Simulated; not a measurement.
Isolated molecules relaxed with PBE0-D4/def2-TZVP; ΔE leaves out vibrations. CCSD(T)/CBS adds triple-zeta CCSD(T) − MP2 to the extrapolated MP2 energy (def2 sets, frozen cores). This one scheme is used for every species. Functionals use def2-TZVPP. B3LYP here is the variant with VWN-RPA as its local correlation; programs differ in this. For Se outer-core shells are correlated without core-valence functions, which leaves a few kJ/mol of doubt a bond. Scalar relativity is left out up to krypton. Each species was taken in one conformer, which may not be the lowest.

Reaction (ligand exchange at the Se–C bond): `CC([SiH3])[SeH]` + PH₃ → `P[SeH]` + `CC[SiH3]`

Problem. Is it downhill or uphill in electronic energy at CCSD(T)/CBS, and by how much? (An estimate is asked.)

Solution. The calculation gave: Downhill: ΔE = -54.0 kJ/mol.

Problem. What do these levels give: r2SCAN-D4, B3LYP-D4, r2SCANh-D4, ωB97M-V, B2PLYP, PBE-QIDH, BHLYP, LC-ωPBE, HF/def2-TZVPP, CCSD/def2-TZVPP, CCSD(T)/def2-TZVPP, HF/def2-QZVPP? (Best estimate.)

Solution. The calculation gave: r2SCAN-D4 -61.9, B3LYP-D4 -60.0, r2SCANh-D4 -62.3, ωB97M-V -58.0, B2PLYP -60.4, PBE-QIDH -58.9, BHLYP -67.2, LC-ωPBE -62.9, HF/def2-TZVPP -68.1, CCSD/def2-TZVPP -52.0, CCSD(T)/def2-TZVPP -49.5, HF/def2-QZVPP -68.8 kJ/mol.

Problem. What do rigid-rotor, harmonic-oscillator terms from PBE0-D4/def2-TZVP frequencies (298.15 K, 1 bar) make of the CCSD(T)/CBS value? (Estimate.)

Solution. The program gave: ΔZPE = +8.9 kJ/mol, ΔH = -46.8 kJ/mol, ΔS = 18 J/(mol·K), ΔG = -52.1 kJ/mol.

Largest T1 diagnostic among the species: 0.013.

At CCSD(T), def2-SVP lies +5.6 kJ/mol from the extrapolated value and def2-TZVPP +4.5 kJ/mol. In def2-TZVPP, CCSD(T) changes the Hartree–Fock value by +18.6 kJ/mol (the triples alone add +2.4 kJ/mol) and MP2 changes it by +19.5 kJ/mol. The D4 term adds +7.8 kJ/mol with B3LYP and +4.3 kJ/mol with PBE0; it sums over pairs of atoms, weighted by their polarisabilities, and B3LYP, whose exchange is more repulsive, gets the larger term.

Wall times of runs on species here (4 to 12 atoms): PBE0-D4/def2-TZVPP single point (4 runs), 0.65 to 3.3 s each; LC-wPBE/def2-TZVPP single point (2 runs), 2.1 to 2.8 s each; r2SCANh-D4/def2-TZVPP single point (4 runs), 1.4 to 6 s each; wB97M-V/def2-TZVPP single point (4 runs), 2.8 to 13 s each; MP2/def2-QZVPP single point (3 runs), 8.5 to 27 s each; PBE0-D4/def2-TZVP vibrational analysis (4 runs), 8.5 s to 2.6 min each. They ran on 2 to 4 threads of Arm Neoverse V2 or Intel Xeon Platinum 8259CL (where recorded). Some hosts were shared, and the program was a development build.
